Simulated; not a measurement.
A set of 12 reactions (group exchange), with CCSD(T)/CBS values in kJ/mol:

| reaction | ΔE |
| --- | --- |
| `[SiH3][O][Zn][Cl]` + `OC(F)F` → `[OH][Zn][O][SiH3]` + `FC(F)Cl` | 135.6 |
| `[CH3][Al]([CH3])[TeH]` + `O[SiH2]F` → `O[SiH](F)[TeH]` + `[CH3][AlH][CH3]` | 77.9 |
| `[CH3][SnH2][CH2]F` + BH₃ → `B[CH2][SnH2][CH3]` + H–F | -165.4 |
| `CC(F)=C=C[SiH3]` + `CN([SiH3])[SiH2]F` → `F[SiH2]N([SiH3])[SiH3]` + `CC=C=C(C)F` | -99.6 |
| `C=CBI` + `[SiH3]CCBr` → `C=CBC[SiH3]` + `BrCI` | 81.2 |
| `[NH2][GeH2][CH]=O` + `CN[SiH](N)F` → `[NH2][GeH2][NH][SiH](N)F` + `CC=O` | -129.4 |
| `CC(F)(F)[SeH]` + `[Cl][InH][Cl]` → `[Cl][In]([Cl])[SeH]` + `CC(F)F` | -163.1 |
| `CC[CH](F)[AlH2]` + `OC(F)F` → `O[C](F)(F)[AlH2]` + `CCCF` | -4.0 |
| `C=C(F)BO` + `ClCCl` → `OBCCl` + `C=C(F)Cl` | 1.6 |
| `B[SiH](F)F` + `[CH2]1[NH][AlH]1` → `[BH2][Al]1[CH2][NH]1` + `F[SiH2]F` | -11.6 |
| `BCSC[SiH3]` + `NCF` → `BCC(N)F` + `[SiH3]CS` | -20.5 |
| `[CH3][Nb](=[NH])([NH2])[F]` + `FCCCl` → `[NH]=[Nb]([NH2])([F])[Cl]` + `CCCF` | -202.5 |

Gas-phase electronic energies from the program, PBE0-D4/def2-TZVP geometries. CBS: MP2 limit from def2 TZ/QZ plus the TZ coupled-cluster correction, frozen cores. This one scheme is used for every species. Functionals use def2-TZVPP. B3LYP here is the variant with VWN-RPA as its local correlation; programs differ in this. Elements past krypton have def2 core potentials. For Br, Ge, I, In, Nb, Se, Sn, Te outer-core shells are correlated without core-valence functions, which leaves a few kJ/mol of doubt a bond. Scalar relativity is left out up to krypton. Each species was taken in one conformer, which may not be the lowest.

Task: Give the mean, mean absolute and largest difference (level minus CCSD(T)/CBS, kJ/mol) for: B3LYP-D4, ωB97X-V, ωB97M-V, PBE, PBE0, HF/def2-TZVPP, MP2/def2-TZVPP, CCSD/def2-TZVPP, CCSD(T)/def2-TZVPP, HF/def2-QZVPP, MP2/def2-QZVPP, SCS-MP2/def2-QZVPP, HF/CBS(def2), CCSD/CBS(def2). (Estimate.)

Result: the program gave:
```
             level  mean  mean absolute  largest
          B3LYP-D4   1.8            4.8     20.2
           ωB97X-V   2.7            5.5     23.6
           ωB97M-V   1.4            4.2     13.5
               PBE   1.8            7.8     16.2
              PBE0   1.8            4.4      8.8
     HF/def2-TZVPP   6.5           12.6     46.3
    MP2/def2-TZVPP  -2.4            4.7    -11.5
   CCSD/def2-TZVPP   1.7            2.8     11.2
CCSD(T)/def2-TZVPP   0.9            2.3      6.0
     HF/def2-QZVPP   6.3           12.4     45.8
    MP2/def2-QZVPP  -3.1            4.8    -12.6
SCS-MP2/def2-QZVPP  -0.5            2.4     -7.5
      HF/CBS(def2)   6.2           12.4     45.7
    CCSD/CBS(def2)   0.7            1.7      5.4
```

The largest T1 diagnostic in the set is 0.020, for `[CH3][Nb](=[NH])([NH2])[F]` (customary mark 0.02).

CCSD(T)/CBS is a level of theory with its own doubt, and the functionals carry their triple-zeta basis error, so these figures describe this set and don't rank the functionals.

Wall-clock times of runs on species here (2 to 14 atoms): PBE0-D4/def2-TZVPP single point (46 runs), 0.15 to 4.5 s each on 2 to 4 threads, plus one NVIDIA H100 GPU for one of the runs; wB97X-V/def2-TZVPP single point (46 runs), 0.4 to 11 s each on 2 to 4 threads, plus one NVIDIA H100 GPU for one of the runs; CCSD(T)/def2-QZVPP single point (5 runs), 0.75 to 24 s each on 2 to 4 threads, plus one NVIDIA H100 GPU for one of the runs; wB97M-V/def2-TZVPP single point (46 runs), 0.55 to 16 s each on 2 to 4 threads, plus one NVIDIA H100 GPU for one of the runs; PBE0-D4/def2-TZVP relaxation (46 runs), 0.76 s to 2.8 min each on 2 to 4 threads, plus one NVIDIA H100 GPU for one of the runs; PBE0-D4/def2-TZVP vibrational analysis (35 runs), 1.2 s to 3.6 min each on 2 to 4 threads. They ran on various AMD EPYC, Arm Neoverse and Intel Xeon processors (where recorded). Some hosts and some GPUs were shared, and the program was a development build.
